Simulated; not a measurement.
Results of a calculation; reference values are marked as such.
All-electron atom: Ti+ in [Ar] 3d2 4s1 (the NIST ground configuration).

Code: a radial shooting solver on a logarithmic mesh with Libxc functionals. Model: scalar-relativistic Kohn-Sham, B86b exchange with PBE correlation, spin-polarised, spherical densities, finite nucleus; open shells are filled with parallel spins first; Fermi nuclear charge, rms radius 3.5921 fm.

Energy parts (eV):
total: -23227.166
kinetic: 23423.317
electron-nucleus: -55066.798
Hartree: 9560.951
exchange-correlation: -1144.636

Orbitals (lengths in bohr, moments of r in powers of bohr; r(90%) holds 90 % of the orbital's charge):
1s up: occ. 1; eigenvalue (eV) -4877.375; r(90%) 0.124
1s down: occ. 1; eigenvalue (eV) -4877.353; r(90%) 0.124
2s up: occ. 1; eigenvalue (eV) -544.3936; r(90%) 0.505
2s down: occ. 1; eigenvalue (eV) -543.8166; r(90%) 0.505
2p up: occ. 3; eigenvalue (eV) -451.6379; r(90%) 0.477
2p down: occ. 3; eigenvalue (eV) -451.1861; r(90%) 0.476
3s up: occ. 1; eigenvalue (eV) -70.6577; r(90%) 1.51
3s down: occ. 1; eigenvalue (eV) -68.7488; r(90%) 1.51
3p up: occ. 3; eigenvalue (eV) -46.8934; r(90%) 1.68
3p down: occ. 3; eigenvalue (eV) -44.9682; r(90%) 1.67
3d up: occ. 2; eigenvalue (eV) -12.1329; r(90%) 2.63
3d down: occ. 0; eigenvalue (eV) -10.1148; r(90%) 2.60
4s up: occ. 1; eigenvalue (eV) -10.9688; r(90%) 4.61
4p up: occ. 0; eigenvalue (eV) -7.0597; r(90%) 5.72

The highest occupied level is 4s up at -10.969 eV. The density falls to 0.001 e/bohr^3 at r = 4.16 bohr. The spin density at the nucleus is 4.136 e/bohr^3 (1s 0.046, 2s -0.503, 3s -0.012, 4s 4.605). Summed over all electrons, <r^2> = 28.65 bohr^2, which gives a Langevin (diamagnetic) susceptibility term of -22.7 x 10^-6 cm^3/mol.

Cost: the run behind this needed 0.2 s on one thread (processor not recorded).
